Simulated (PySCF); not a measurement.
This PySCF input asks for the NMR shieldings of `CC[Si@H](Br)CO[SiH3]`, C3H11BrOSi2; the geometry comes from GFN2-xTB.

```python
import basis_set_exchange as bse
import numpy as np
from pyscf import gto, dft
from pyscf.prop import nmr

atoms = """
C     2.201618    0.850135    0.052643
C     1.843065   -0.630911    0.172288
Si    0.447210   -1.175214   -0.994514
Br    1.134022   -0.897307   -3.097959
C    -1.101190   -0.094162   -0.788815
O    -1.434319   -0.190383    0.577122
Si   -2.653994    0.528730    1.372301
H     1.347050    1.475395    0.304413
H     2.524026    1.093484   -0.958815
H     3.012896    1.099839    0.734179
H     1.540915   -0.843508    1.199168
H     2.734604   -1.231404   -0.023240
H     0.126451   -2.593965   -0.882911
H    -1.937207   -0.444720   -1.403835
H    -0.929370    0.953223   -1.061802
H    -2.541521    1.987403    1.277256
H    -2.377985   -0.001071    2.697098
H    -3.945029    0.120754    0.813768
"""
names = dict.fromkeys(["C", "Si", "Br", "O", "H"], "pcSseg-1")
basis = {el: gto.basis.parse(bse.get_basis(n, elements=[el], fmt="nwchem")) for el, n in names.items()}
mol = gto.M(atom=atoms, basis=basis, charge=0, verbose=0)
mf = dft.RKS(mol, xc="PBE0")
mf.grids.level = 2
mf.grids.alignment = dft.numint.BLKSIZE   # the property module wants whole blocks of grid points
mf.conv_tol = 1e-9
mf.kernel()

calc = nmr.RKS(mf)   # GIAO
C = mf.mo_coeff
Co = C[:, mf.mo_occ > 0]
resp = mf.gen_response(singlet=True, hermi=2)
def vind(x):   # induced exchange potential for any number of trial vectors
    d = np.einsum("pi,xij,qj->xpq", C, 2 * x.reshape(-1, C.shape[1], Co.shape[1]), Co, optimize=True)
    return np.einsum("xpq,pi,qj->xij", resp(d - d.transpose(0, 2, 1)), C, Co, optimize=True).ravel()
mo1, _ = nmr.rhf.solve_mo1(calc, with_cphf=vind)
sigma = calc.kernel(mo1)
for i, s in enumerate(sigma):   # ppm
    print("%2d %-2s %9.2f" % (i, mol.atom_pure_symbol(i), np.trace(s) / 3))
```

Q: Give the expected output.

A: 
```
 0 C     179.23
 1 C     176.08
 2 Si    344.58
 3 Br   2774.49
 4 C     128.44
 5 O     349.93
 6 Si    379.06
 7 H      30.72
 8 H      30.32
 9 H      30.37
10 H      30.40
11 H      30.74
12 H      26.35
13 H      27.83
14 H      27.90
15 H      26.82
16 H      26.85
17 H      26.82
```

These numbers come from an equivalent density-fitted implementation of the same equations, which agrees with the script to about 0.01 ppm for H and up to a few tenths of a ppm for heavy atoms, so last digits may differ.

Relativistic effects, spin–orbit coupling among them, are left out; they matter for Br and for the light atoms bonded to it.

Size and cost of the density-fitted run: 212 basis functions, 82 s wall time on 1 thread of an Arm Neoverse N1, shared host; peak memory 0.91 GiB.
